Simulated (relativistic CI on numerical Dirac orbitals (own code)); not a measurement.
Radial Dirac CI calculation of Ga⁺.

Command:

```sh
python run_levels.py task.json out
```

Input:

```
atom Ga  Z=31  charge=1  electrons=30
nucleus A=69  rms_radius_fm=3.9973
hamiltonian dirac-coulomb  breit=on  qed=off  c_scale=1.25
orbitals kli  potential=per-configuration
slater_scale 1
correlation none
mixing on
grid step=0.0125 r_max=74.5
scf mixing=0.4 start=green max_iterations=150 tolerance=2e-08 node_fill=0.05
configurations
  [Ar] 3d10 4s2
end
```

Output:

```
SCF 1: [Ar] 3d10 4s2
 iter      energy (Ha)   residual   last orbital (Ha)
    1     -1926.755021   1.89e+00     -1.30744
    2     -1934.940138   4.19e-01     -0.87248
    3     -1935.225156   7.62e-02     -0.73617
    4     -1935.265412   1.16e-01     -0.71883
    5     -1935.282898   4.28e-03     -0.69141
    6     -1935.282860   2.79e-03     -0.69269
    7     -1935.283223   9.75e-04     -0.69260
    8     -1935.283167   2.11e-05     -0.69239
    9     -1935.283167   2.08e-05     -0.69237
   10     -1935.283168   3.66e-06     -0.69237
   11     -1935.283168   1.24e-07     -0.69237
   12     -1935.283168   5.82e-09     -0.69237
orbital energies (Ha): 2p1/2 -41.0385  2p3/2 -40.3964  3s -5.8629  3p1/2 -4.1513  3p3/2 -4.0682  3d3/2 -1.1748  3d5/2 -1.1640  4s -0.6924
configuration averages (Ha): Dirac-Coulomb, Breit, QED
  4s2                          -1935.283168    0.541975    0.000000
levels: no., configuration, term, J, E (cm-1), weight
   1 4s2                    1S   0                0.0  1.00
lowest total energy -1934.741193 Ha
end: converged
```

Against the reference input this run has: QED terms off, speed of light × 1.25. The reference run ends at -1940.923569 Ha with Breit and QED terms. With a changed speed of light or nuclear radius the levels are not those of the real ion, and the QED model is not rescaled.
